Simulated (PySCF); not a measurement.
PySCF job for C4H6O2Si, SMILES c1c(O)occ1[SiH3], PBE/def2-TZVP. Geometry: r2SCAN-D4/def2-SVP. The geometry has at least one imaginary mode, so it is a saddle point at that level. The structure was generated by enumeration, and PubChem lists no compound with its InChIKey, so it may never have been made. One conformer was computed; it need not be the lowest.

```python
import numpy as np
from pyscf import gto, scf, dft, lo
from pyscf.data import radii
from pyscf.prop.polarizability import rks as pol

mol = gto.M(
    atom='''
    O     0.54490588   -2.86125364   -0.00000000
    C     0.22106735   -1.56426687   -0.00000000
    C     0.92620503   -0.38862821   -0.00000000
    C    -0.06806809    0.66375818   -0.00000000
    Si    0.24380163    2.50300332   -0.00000000
    C    -1.27679924    0.01804043    0.00000000
    O    -1.10307801   -1.34044524    0.00000000
    H     1.50837864   -2.93099970   -0.00000000
    H     2.00918383   -0.27467328    0.00000001
    H    -0.34349068    3.16026223   -1.20725043
    H     1.71916763    2.73295850    0.00000001
    H    -0.34349069    3.16026224    1.20725043
    H    -2.31202487    0.35031332   -0.00000001
    ''',
    basis='def2-TZVP',
    charge=0,
    spin=0,
    symmetry=True,
    max_memory=1600,
    verbose=4,
)
mf = dft.RKS(mol, xc='pbe').density_fit(auxbasis='def2-universal-jkfit')
mf.grids.level = 3
mf.conv_tol = 1e-10
mf.max_cycle = 100
mf.kernel()
mf.analyze()

# [left out here: the lines that compute and print the populations, bond orders and multipoles]
```

It prints:

```
[...]
MO #255 (A' #173), energy= 22.3107827353867 occ= 0
MO #256 (A' #174), energy= 22.4795536363439 occ= 0
MO #257 (A' #175), energy= 22.9465953866874 occ= 0
MO #258 (A' #176), energy= 43.4714707288489 occ= 0
MO #259 (A' #177), energy= 43.6471919621981 occ= 0
 ** Mulliken pop on meta-lowdin orthogonal AOs  **
 ** Mulliken pop  **
pop of  0 O 1s            1.99993
pop of  0 O 2s            1.60407
pop of  0 O 3s            0.00503
pop of  0 O 4s            0.00087
pop of  0 O 5s            0.00004
pop of  0 O 2px           1.46421
pop of  0 O 2py           1.47228
pop of  0 O 2pz           1.84552
pop of  0 O 3px           0.00724
pop of  0 O 3py           0.00455
pop of  0 O 3pz           0.00343
pop of  0 O 4px           0.00036
pop of  0 O 4py           0.00021
pop of  0 O 4pz           0.00027
pop of  0 O 3dxy          0.00186
pop of  0 O 3dyz          0.00187
pop of  0 O 3dz^2         0.00360
pop of  0 O 3dxz          0.00088
pop of  0 O 3dx2-y2       0.00491
pop of  0 O 4dxy          0.00014
pop of  0 O 4dyz          0.00008
pop of  0 O 4dz^2         0.00038
pop of  0 O 4dxz          0.00006
pop of  0 O 4dx2-y2       0.00022
pop of  0 O 4f-3          0.00014
pop of  0 O 4f-2          0.00003
pop of  0 O 4f-1          0.00020
pop of  0 O 4f+0          0.00017
pop of  0 O 4f+1          0.00029
pop of  0 O 4f+2          0.00000
pop of  0 O 4f+3          0.00038
pop of  1 C 1s            1.99986
pop of  1 C 2s            0.88476
pop of  1 C 3s            0.00733
pop of  1 C 4s            0.00071
pop of  1 C 5s            0.00020
pop of  1 C 2px           0.81184
pop of  1 C 2py           0.85778
pop of  1 C 2pz           1.04990
pop of  1 C 3px           0.00935
pop of  1 C 3py           0.00961
pop of  1 C 3pz           0.00230
pop of  1 C 4px           0.00102
pop of  1 C 4py           0.00079
pop of  1 C 4pz           0.00014
pop of  1 C 3dxy          0.00219
pop of  1 C 3dyz          0.00411
pop of  1 C 3dz^2         0.00225
pop of  1 C 3dxz          0.00311
pop of  1 C 3dx2-y2       0.00192
pop of  1 C 4dxy          0.00057
pop of  1 C 4dyz          0.00007
pop of  1 C 4dz^2         0.00026
pop of  1 C 4dxz          0.00006
pop of  1 C 4dx2-y2       0.00108
pop of  1 C 4f-3          0.00035
pop of  1 C 4f-2          0.00007
pop of  1 C 4f-1          0.00112
pop of  1 C 4f+0          0.00072
pop of  1 C 4f+1          0.00071
pop of  1 C 4f+2          0.00009
pop of  1 C 4f+3          0.00063
pop of  2 C 1s            1.99985
pop of  2 C 2s            0.98641
pop of  2 C 3s            0.00351
pop of  2 C 4s            0.00046
pop of  2 C 5s            0.00008
pop of  2 C 2px           1.08310
pop of  2 C 2py           0.99840
pop of  2 C 2pz           1.16943
pop of  2 C 3px           0.00347
pop of  2 C 3py           0.00405
pop of  2 C 3pz           0.00540
pop of  2 C 4px           0.00089
pop of  2 C 4py           0.00144
pop of  2 C 4pz           0.00031
pop of  2 C 3dxy          0.00147
pop of  2 C 3dyz          0.00071
pop of  2 C 3dz^2         0.00229
pop of  2 C 3dxz          0.00065
pop of  2 C 3dx2-y2       0.00077
pop of  2 C 4dxy          0.00019
pop of  2 C 4dyz          0.00008
pop of  2 C 4dz^2         0.00020
pop of  2 C 4dxz          0.00016
pop of  2 C 4dx2-y2       0.00062
pop of  2 C 4f-3          0.00016
pop of  2 C 4f-2          0.00005
pop of  2 C 4f-1          0.00032
pop of  2 C 4f+0          0.00048
pop of  2 C 4f+1          0.00085
pop of  2 C 4f+2          0.00006
pop of  2 C 4f+3          0.00067
pop of  3 C 1s            1.99985
pop of  3 C 2s            1.02368
pop of  3 C 3s            0.00272
pop of  3 C 4s            0.00107
pop of  3 C 5s            0.00013
pop of  3 C 2px           1.02224
pop of  3 C 2py           1.13275
pop of  3 C 2pz           1.06618
pop of  3 C 3px           0.00340
pop of  3 C 3py           0.00232
pop of  3 C 3pz           0.00272
pop of  3 C 4px           0.00090
pop of  3 C 4py           0.00144
pop of  3 C 4pz           0.00024
pop of  3 C 3dxy          0.00068
pop of  3 C 3dyz          0.00065
pop of  3 C 3dz^2         0.00262
pop of  3 C 3dxz          0.00102
pop of  3 C 3dx2-y2       0.00095
pop of  3 C 4dxy          0.00048
pop of  3 C 4dyz          0.00035
pop of  3 C 4dz^2         0.00027
pop of  3 C 4dxz          0.00008
pop of  3 C 4dx2-y2       0.00055
pop of  3 C 4f-3          0.00071
pop of  3 C 4f-2          0.00007
pop of  3 C 4f-1          0.00082
pop of  3 C 4f+0          0.00050
pop of  3 C 4f+1          0.00038
pop of  3 C 4f+2          0.00007
pop of  3 C 4f+3          0.00029
pop of  4 Si 1s           1.99998
pop of  4 Si 2s           1.99955
pop of  4 Si 3s           1.08307
pop of  4 Si 4s           0.00365
pop of  4 Si 5s           0.00027
pop of  4 Si 2px          1.99978
pop of  4 Si 2py          1.99978
pop of  4 Si 2pz          1.99978
pop of  4 Si 3px          0.84444
pop of  4 Si 3py          0.72517
pop of  4 Si 3pz          0.85834
pop of  4 Si 4px          0.00768
pop of  4 Si 4py          0.00775
pop of  4 Si 4pz          0.00826
pop of  4 Si 5px          0.00053
pop of  4 Si 5py          0.00121
pop of  4 Si 5pz          0.00040
pop of  4 Si 6px          0.00007
pop of  4 Si 6py          0.00013
pop of  4 Si 6pz          0.00007
pop of  4 Si 3dxy         0.00164
pop of  4 Si 3dyz         0.00862
pop of  4 Si 3dz^2        0.00488
pop of  4 Si 3dxz         0.00418
pop of  4 Si 3dx2-y2      0.00611
pop of  4 Si 4dxy         0.00141
pop of  4 Si 4dyz         0.00149
pop of  4 Si 4dz^2        0.00111
pop of  4 Si 4dxz         0.00097
pop of  4 Si 4dx2-y2      0.00179
pop of  4 Si 4f-3         0.00029
pop of  4 Si 4f-2         0.00020
pop of  4 Si 4f-1         0.00063
pop of  4 Si 4f+0         0.00004
pop of  4 Si 4f+1         0.00052
pop of  4 Si 4f+2         0.00003
pop of  4 Si 4f+3         0.00045
pop of  5 C 1s            1.99985
pop of  5 C 2s            0.97825
pop of  5 C 3s            0.00476
pop of  5 C 4s            0.00055
pop of  5 C 5s            0.00011
pop of  5 C 2px           1.10046
pop of  5 C 2py           0.76269
pop of  5 C 2pz           1.11115
pop of  5 C 3px           0.00500
pop of  5 C 3py           0.00834
pop of  5 C 3pz           0.00515
pop of  5 C 4px           0.00073
pop of  5 C 4py           0.00088
pop of  5 C 4pz           0.00045
pop of  5 C 3dxy          0.00186
pop of  5 C 3dyz          0.00229
pop of  5 C 3dz^2         0.00213
pop of  5 C 3dxz          0.00099
pop of  5 C 3dx2-y2       0.00179
pop of  5 C 4dxy          0.00046
pop of  5 C 4dyz          0.00013
pop of  5 C 4dz^2         0.00017
pop of  5 C 4dxz          0.00025
pop of  5 C 4dx2-y2       0.00056
pop of  5 C 4f-3          0.00060
pop of  5 C 4f-2          0.00008
pop of  5 C 4f-1          0.00042
pop of  5 C 4f+0          0.00043
pop of  5 C 4f+1          0.00093
pop of  5 C 4f+2          0.00003
pop of  5 C 4f+3          0.00021
pop of  6 O 1s            1.99993
pop of  6 O 2s            1.58961
pop of  6 O 3s            0.00447
pop of  6 O 4s            0.00057
pop of  6 O 5s            0.00002
pop of  6 O 2px           1.46103
pop of  6 O 2py           1.46073
pop of  6 O 2pz           1.66733
pop of  6 O 3px           0.00489
pop of  6 O 3py           0.00618
pop of  6 O 3pz           0.00234
pop of  6 O 4px           0.00016
pop of  6 O 4py           0.00012
pop of  6 O 4pz           0.00023
pop of  6 O 3dxy          0.00141
pop of  6 O 3dyz          0.00148
pop of  6 O 3dz^2         0.00317
pop of  6 O 3dxz          0.00192
pop of  6 O 3dx2-y2       0.00430
pop of  6 O 4dxy          0.00010
pop of  6 O 4dyz          0.00008
pop of  6 O 4dz^2         0.00039
pop of  6 O 4dxz          0.00010
pop of  6 O 4dx2-y2       0.00021
pop of  6 O 4f-3          0.00022
pop of  6 O 4f-2          0.00005
pop of  6 O 4f-1          0.00018
pop of  6 O 4f+0          0.00017
pop of  6 O 4f+1          0.00019
pop of  6 O 4f+2          0.00001
pop of  6 O 4f+3          0.00019
pop of  7 H 1s            0.61864
pop of  7 H 2s            0.00811
pop of  7 H 3s            0.00654
pop of  7 H 2px           0.00080
pop of  7 H 2py           0.00093
pop of  7 H 2pz           0.00177
pop of  8 H 1s            0.86402
pop of  8 H 2s            0.00423
pop of  8 H 3s            0.00273
pop of  8 H 2px           0.00069
pop of  8 H 2py           0.00009
pop of  8 H 2pz           0.00035
pop of  9 H 1s            1.07279
pop of  9 H 2s            0.00303
pop of  9 H 3s            0.00068
pop of  9 H 2px           0.00057
pop of  9 H 2py           0.00061
pop of  9 H 2pz           0.00217
pop of  10 H 1s           1.07220
pop of  10 H 2s           0.00276
pop of  10 H 3s           0.00043
pop of  10 H 2px          0.00303
pop of  10 H 2py          0.00010
pop of  10 H 2pz          0.00002
pop of  11 H 1s           1.07279
pop of  11 H 2s           0.00303
pop of  11 H 3s           0.00068
pop of  11 H 2px          0.00057
pop of  11 H 2py          0.00061
pop of  11 H 2pz          0.00217
pop of  12 H 1s           0.84975
pop of  12 H 2s           0.00588
pop of  12 H 3s           0.00327
pop of  12 H 2px          0.00076
pop of  12 H 2py          0.00019
pop of  12 H 2pz          0.00044
 [note: PySCF takes these on meta-Lowdin orbitals]
 ** Mulliken atomic charges  **
charge of    0O =     -0.42322
charge of    1C =      0.34513
charge of    2C =     -0.26655
charge of    3C =     -0.27014
charge of    4Si =      0.42570
charge of    5C =      0.00828
charge of    6O =     -0.21176
charge of    7H =      0.36321
charge of    8H =      0.12789
charge of    9H =     -0.07985
charge of   10H =     -0.07855
charge of   11H =     -0.07985
charge of   12H =      0.13970
Dipole moment(X, Y, Z, Debye):  1.58707, -0.60355,  0.00000
Mulliken charges [-0.3255  0.2525 -0.3081 -0.017   0.124  -0.0851 -0.1397  0.3247  0.1187
 -0.0249 -0.031  -0.0249  0.1363] spin [0. 0. 0. 0. 0. 0. 0. 0. 0. 0. 0. 0. 0.]
lowdin charges [ 0.124  -0.4301 -0.2004 -0.3024  0.2799 -0.2451  0.3824  0.2029  0.1401
 -0.0294 -0.0264 -0.0294  0.134 ] spin [0. 0. 0. 0. 0. 0. 0. 0. 0. 0. 0. 0. 0.]
meta_lowdin charges [-0.4232  0.3451 -0.2666 -0.2701  0.4257  0.0083 -0.2118  0.3632  0.1279
 -0.0798 -0.0785 -0.0798  0.1397] spin [0. 0. 0. 0. 0. 0. 0. 0. 0. 0. 0. 0. 0.]
IAO charges [-0.4443  0.3528 -0.3005 -0.3268  0.5663 -0.0156 -0.2199  0.3843  0.1569
 -0.1083 -0.1067 -0.1083  0.1703] spin [0. 0. 0. 0. 0. 0. 0. 0. 0. 0. 0. 0. 0.]
bond order O1-C2: Mayer 1.234, Wiberg (Lowdin) 1.772
bond order O1-C3: Mayer 0.021, Wiberg (Lowdin) 0.162
bond order C2-C3: Mayer 1.558, Wiberg (Lowdin) 1.694
bond order C2-C4: Mayer 0.017, Wiberg (Lowdin) 0.294
bond order C3-C4: Mayer 1.171, Wiberg (Lowdin) 1.344
bond order C3-Si5: Mayer 0.050, Wiberg (Lowdin) 0.159
bond order C4-Si5: Mayer 1.002, Wiberg (Lowdin) 1.116
bond order C2-C6: Mayer 0.099, Wiberg (Lowdin) 0.326
bond order C3-C6: Mayer 0.044, Wiberg (Lowdin) 0.314
bond order C4-C6: Mayer 1.582, Wiberg (Lowdin) 1.741
bond order Si5-C6: Mayer 0.071, Wiberg (Lowdin) 0.218
bond order O1-O7: Mayer -0.004, Wiberg (Lowdin) 0.109
bond order C2-O7: Mayer 1.170, Wiberg (Lowdin) 1.564
bond order C3-O7: Mayer 0.027, Wiberg (Lowdin) 0.199
bond order C4-O7: Mayer 0.046, Wiberg (Lowdin) 0.205
bond order C6-O7: Mayer 1.068, Wiberg (Lowdin) 1.507
bond order O1-H8: Mayer 0.877, Wiberg (Lowdin) 0.976
bond order C2-H8: Mayer 0.020, Wiberg (Lowdin) 0.115
bond order C3-H9: Mayer 0.939, Wiberg (Lowdin) 0.845
bond order Si5-H10: Mayer 0.938, Wiberg (Lowdin) 0.948
bond order Si5-H11: Mayer 0.951, Wiberg (Lowdin) 0.944
bond order Si5-H12: Mayer 0.938, Wiberg (Lowdin) 0.948
bond order C6-H13: Mayer 0.958, Wiberg (Lowdin) 0.874
dipole / D [ 1.5871 -0.6036  0.    ] traceless quadrupole (Buckingham) / D A [[  8.2651 -10.3909   0.    ]
 [-10.3909  -3.2875   0.    ]
 [  0.       0.      -4.9777]]
ESP charges [-0.5462  0.5203 -0.6562  0.2233  0.0532 -0.3062 -0.0904  0.4379  0.2322
 -0.0345 -0.0147 -0.0345  0.2156]
Isotropic polarizability 80.0890396089
Polarizability anisotropy 42.2247953188
```

The calculation finished and met its thresholds.

Cost: around 2.6 core-minutes (rough).
